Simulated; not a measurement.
Reaction (formal exchange of groups at a Te–B bond): `C[B]([GaH2])[TeH]` + `OBO` → `OB(O)[TeH]` + `C[BH][GaH2]`

Computed with an electronic-structure code on PBE0-D4/def2-TZVP structures; ΔE is electronic, products minus reactants. CBS: MP2 limit from def2 TZ/QZ plus the TZ coupled-cluster correction, frozen cores. This one scheme is used for every species. DFT in def2-TZVPP. B3LYP here is the variant with VWN-RPA as its local correlation; programs differ in this. Elements past krypton have def2 core potentials. For Ga, Te outer-core shells are correlated without core-valence functions, which leaves a few kJ/mol of doubt a bond. Scalar relativity is left out up to krypton. Each species was taken in one conformer, which may not be the lowest.

CCSD(T)/CBS gives +0.63 eV.

Q: Another level gave +0.57 eV. Which?
A. B3LYP/def2-TZVPP
B. MP2/def2-TZVPP
C. HF/def2-TZVPP
D. B2PLYP/def2-TZVPP

A: D. B2PLYP 0.57, MP2/def2-TZVPP 0.65, HF/def2-TZVPP 0.44, B3LYP 0.52 eV.

Largest T1 diagnostic among the species: 0.014.

The D4 term adds +0.05 eV with B3LYP and +0.03 eV with PBE0; it sums over pairs of atoms, weighted by their polarisabilities, and B3LYP, whose exchange is more repulsive, gets the larger term. In def2-TZVPP, CCSD(T) changes the Hartree–Fock value by +0.17 eV (the triples alone add +0.04 eV) and MP2 changes it by +0.20 eV.

CCSD(T)/CBS has its own doubt, a few kJ/mol and more with outer-core shells, so smaller differences from it don't rank the levels.

Wall times of runs on species here (6 to 10 atoms): PBE0-D4/def2-TZVPP single point (4 runs), 2.2 to 4.9 s each; PBE0-D4/def2-TZVP vibrational analysis (3 runs), 79 s to 3.2 min each. They ran on 2 to 4 threads of AMD EPYC 7R13 or Arm Neoverse V1 (where recorded). Some hosts were shared with other jobs. The program was a development build.
